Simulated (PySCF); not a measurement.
Isomers of C8H9F3.

All values: CAM-B3LYP/def2-SVPD (PySCF) at PBE0-D3(BJ)/def2-SVP geometries, gas phase, one conformer each. Core orbitals are frozen in the response; Δα² is half the sum of the squared differences of the principal polarisabilities.

Task: Rank by HOMO energy, lowest first.
A. `[CH2:1]=[C:2](/[CH:3]=[CH:4]\[CH3:5])[C:6](=[CH2:7])[C:8]([F:9])([F:10])[F:11]` with C1–C2–C3–C4 -137°, C1–C2–C6–C7 -146°
B. `[CH2:1]=[CH:2][C@@H:3]1[CH2:4][C:5](=[CH2:6])[C@H:7]1[C:8]([F:9])([F:10])[F:11]` with C1–C2–C3–C4 -128°, C2–C3–C4–C5 -135°, C3–C4–C5–C6 -159°, C4–C5–C7–C8 -135°, C2–C3–C7–C5 136°
C. `[F:1][C:2]([F:3])=[C:4]([F:5])[C@@H:6]1[CH2:7][C@@H:8]2[CH2:9][CH2:10][C@H:11]12` with C2–C4–C6–C7 -142°

Result: B (-8.96 eV), C (-8.44 eV), A (-8.05 eV).

All values together:

| SMILES | μ (D) | HOMO (eV) | LUMO (eV) | α (Å³) | Δα (Å³) |
| --- | --- | --- | --- | --- | --- |
| C=C[C@@H]1CC(=C)[C@H]1C(F)(F)F | 2.52 | -8.96 | 0.76 | 14.37 | 7.06 |
| FC(F)=C(F)[C@@H]1C[C@@H]2CC[C@@H]21 | 2.18 | -8.44 | 1.07 | 13.43 | 4.55 |
| C=C(/C=C\C)C(=C)C(F)(F)F | 2.51 | -8.05 | -0.37 | 14.89 | 5.69 |
| C=C[C@@H]1CC(=C)[C@@H]1C(F)(F)F | 2.42 | -8.98 | 0.69 | 14.38 | 7.14 |

Conformers: `[CH2:1]=[CH:2][C@@H:3]1[CH2:4][C:5](=[CH2:6])[C@H:7]1[C:8]([F:9])([F:10])[F:11]` with C1–C2–C3–C4 -128°, C2–C3–C4–C5 -135°, C3–C4–C5–C6 -159°, C4–C5–C7–C8 -135°, C2–C3–C7–C5 136°; `[F:1][C:2]([F:3])=[C:4]([F:5])[C@@H:6]1[CH2:7][C@@H:8]2[CH2:9][CH2:10][C@H:11]12` with C2–C4–C6–C7 -142°; `[CH2:1]=[C:2](/[CH:3]=[CH:4]\[CH3:5])[C:6](=[CH2:7])[C:8]([F:9])([F:10])[F:11]` with C1–C2–C3–C4 -137°, C1–C2–C6–C7 -146°; `[CH2:1]=[CH:2][C@@H:3]1[CH2:4][C:5](=[CH2:6])[C@@H:7]1[C:8]([F:9])([F:10])[F:11]` with C1–C2–C3–C4 -125°, C2–C3–C4–C5 -138°, C3–C4–C5–C6 -162°, C4–C5–C7–C8 106°, C2–C3–C7–C5 136°.

Timing: 4 timed runs behind this (TDDFT CAM-B3LYP/def2-SVPD; inputs of 20 atoms) took 39 s to 3.3 min of wall time each, on 2 threads of AMD EPYC 9R45 or Intel Xeon Platinum 8259CL. The hosts were shared with other jobs.
